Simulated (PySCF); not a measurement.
FGeH3O2. Atoms are numbered in the order given.

```xyz
7

Ge     0.1806     0.0705    -0.2063
O     -0.7199     1.5573     0.1384
O     -0.9781    -1.2212    -0.6183
F      0.9838    -0.5182     1.2451
H      1.2406     0.3994    -1.2682
H     -1.5400     1.3534     0.6277
H     -0.7506    -2.0335    -0.1260
```

Geometry: PBE-D3(BJ)/def2-SVP. Other conformers were not sampled.

These are PySCF with CAM-B3LYP/def2-TZVP values and carry that method's errors.

ESP charges are fitted to the potential on shells at 1.4 to 2.0 van der Waals radii. Atomic charges (e):

```json
[
 {"atom": "Ge1", "IAO": "1.43", "Mulliken": "0.81", "Löwdin": "0.34", "meta-Löwdin": "1.34", "ESP fit": "0.92"},
 {"atom": "O2", "IAO": "-0.75", "Mulliken": "-0.55", "Löwdin": "-0.24", "meta-Löwdin": "-0.72", "ESP fit": "-0.66"},
 {"atom": "O3", "IAO": "-0.77", "Mulliken": "-0.56", "Löwdin": "-0.25", "meta-Löwdin": "-0.73", "ESP fit": "-0.69"},
 {"atom": "F4", "IAO": "-0.54", "Mulliken": "-0.39", "Löwdin": "-0.17", "meta-Löwdin": "-0.52", "ESP fit": "-0.38"},
 {"atom": "H5", "IAO": "-0.10", "Mulliken": "0.02", "Löwdin": "-0.04", "meta-Löwdin": "-0.06", "ESP fit": "-0.03"},
 {"atom": "H6", "IAO": "0.36", "Mulliken": "0.32", "Löwdin": "0.18", "meta-Löwdin": "0.35", "ESP fit": "0.43"},
 {"atom": "H7", "IAO": "0.37", "Mulliken": "0.33", "Löwdin": "0.18", "meta-Löwdin": "0.35", "ESP fit": "0.42"}
]
```
